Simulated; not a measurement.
Reactions of C₂H₄F₂O (`OC(F)CF`).

Gas-phase electronic energies from the program, PBE0-D4/def2-TZVP geometries. CBS: MP2 limit from def2 TZ/QZ plus the TZ coupled-cluster correction, frozen cores. This one scheme is used for every species. Functionals use def2-TZVPP. B3LYP here is the variant with VWN-RPA as its local correlation; programs differ in this. For Se outer-core shells are correlated without core-valence functions, which leaves a few kJ/mol of doubt a bond. Scalar relativity is left out up to krypton. Each species was taken in one conformer, which may not be the lowest.

| reaction | CCSD(T)/CBS(def2) (kcal/mol) |
| --- | --- |
| `OC(F)CF` + `O[SiH2]O` → `O[SiH2]OC(O)F` + `CF` | ? |
| `OC(F)CF` + `CC(F)F` → `FCC(F)CC(F)F` + H₂O | ? |
| `OC(F)CF` + CH₄ → `CC(F)CF` + H₂O | -2.8 |
| `OC(F)CF` + `O=CCO` → `O=CCOCF` + `OCF` | 8.6 |
| `OC(F)CF` + `FCF` → `OC(CF)C(F)F` + H–F | -7.6 |
| `OC(F)CF` + `O[SiH2]F` → `OC(F)O[SiH2]F` + `CF` | 4.0 |
| `OC(F)CF` + `O[SiH2][SeH]` → `FCO[SiH2][SeH]` + `OCF` | 8.1 |

Q: Fill in the missing values. (Estimate.)

A: Computed: `OC(F)CF` + `O[SiH2]O` → `O[SiH2]OC(O)F` + `CF`: +2.9 kcal/mol; `OC(F)CF` + `CC(F)F` → `FCC(F)CC(F)F` + H₂O: -2.9 kcal/mol.

Largest T1 diagnostic: 0.014, for `O=CCO`.

Wall times of runs on species here: CCSD(T)/def2-TZVPP single point (19 runs), 0.25 s to 5.9 min each. They ran on 2 to 8 threads of various AMD EPYC, Arm Neoverse and Intel Xeon processors (where recorded), plus one NVIDIA H100 GPU for one of the runs. Some shared hosts and GPUs; development build.
